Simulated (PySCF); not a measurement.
Run record: geometry optimisation, `CSC1=CC=C(OC(F)F)C=C1`.

Method: PBE0-D3(BJ)/def2-SVP geometry optimisation, gas phase (PySCF 2.14.0). Start geometry: GFN2-xTB. A driver script takes a list of jobs; this job's settings line and coordinates (Å) are shown.

Command:
```bash
OMP_NUM_THREADS=1 python probes_run.py task.json out
```

Input:
```
{"job": {"xc": "PBE0", "basis": "def2-SVP", "d3": "d3bj", "grid": 1, "kind": "geom"}, "charge": 0, "multiplicity": 1}
C     -3.943086     0.401059    -0.181536
S     -2.908268     0.009653     1.258637
C     -1.262390     0.036324     0.625394
C     -0.237429    -0.118992     1.554709
C      1.085846    -0.116622     1.157984
C      1.392336     0.032712    -0.187588
O      2.691353     0.060247    -0.686951
C      3.673926    -0.492408     0.045453
F      4.148487     0.356544     0.997295
F      4.709762    -0.739955    -0.769105
C      0.376594     0.192916    -1.119578
C     -0.944820     0.198628    -0.717774
H     -4.958788     0.452750     0.198506
H     -3.654658     1.363856    -0.592773
H     -3.869364    -0.388058    -0.924128
H     -0.487086    -0.235267     2.597772
H      1.861098    -0.207726     1.902551
H      3.397050    -1.433972     0.559167
H      0.638419     0.313461    -2.158059
H     -1.714128     0.325528    -1.461533
```

Output:
```
step   0  E = -981.45850723  max force = 0.021718
step   1  E = -981.46042777  max force = 0.010316
step   2  E = -981.46047603  max force = 0.007096
step   3  E = -981.46094917  max force = 0.002239
step   4  E = -981.46101740  max force = 0.001973
step   5  E = -981.46109800  max force = 0.001083
step   6  E = -981.46114913  max force = 0.002261
step   7  E = -981.46122238  max force = 0.001112
step   8  E = -981.46132702  max force = 0.000644
step   9  E = -981.46135105  max force = 0.000656
step  10  E = -981.46135421  max force = 0.000276
optimisation converged
```

Energies in Eh; «max force» is the largest Cartesian gradient component in Eh/bohr.

Question: How much energy does the optimisation release, in kcal/mol?

Answer: E(step 0) − E(last step) = 0.002847 Eh, which is 1.8 kcal/mol.

Question: Give the first gradient maximum in eV/Å.

Answer: With 1 Eh/bohr = 51.422 eV/Å, 1.117 eV/Å.

In short: final energy -981.46135 Eh after 10 steps; dipole 2.86 D.

Question: Where do the atoms end?

Answer: 0.113 Å rms from the input after alignment:
```
atom  x, y, z in Å
C1    -3.9260    0.1025   -0.2483
S2    -2.9306   -0.1227    1.2308
C3    -1.2792    0.0067    0.6292
C4    -0.2526   -0.0677    1.5809
C5     1.0833    0.0291    1.2078
C6     1.4123    0.1860   -0.1407
O7     2.7028    0.3003   -0.5923
C8     3.6884   -0.3554    0.0740
F9     4.0854    0.3455    1.1580
F10    4.7295   -0.4437   -0.7487
C11    0.4037    0.2644   -1.0970
C12   -0.9320    0.1808   -0.7166
H13   -4.9706    0.0504    0.0881
H14   -3.7541    1.0859   -0.7102
H15   -3.7553   -0.6965   -0.9848
H16   -0.5037   -0.1879    2.6378
H17    1.8630    0.0110    1.9704
H18    3.3756   -1.3620    0.4089
H19    0.6817    0.3929   -2.1446
H20   -1.7003    0.2470   -1.4875
```

Question: Estimate the wall time. Hardware: one thread of an Arm Neoverse V1, shared host with 32 logical CPUs at a one-minute load of 25. And the peak memory of the process?

Answer: About 6.9 min, with 0.94 GiB resident at the peak, the Python interpreter and its libraries included.
Labels such as C1 count atoms from 1, the log's own numbers from 0.
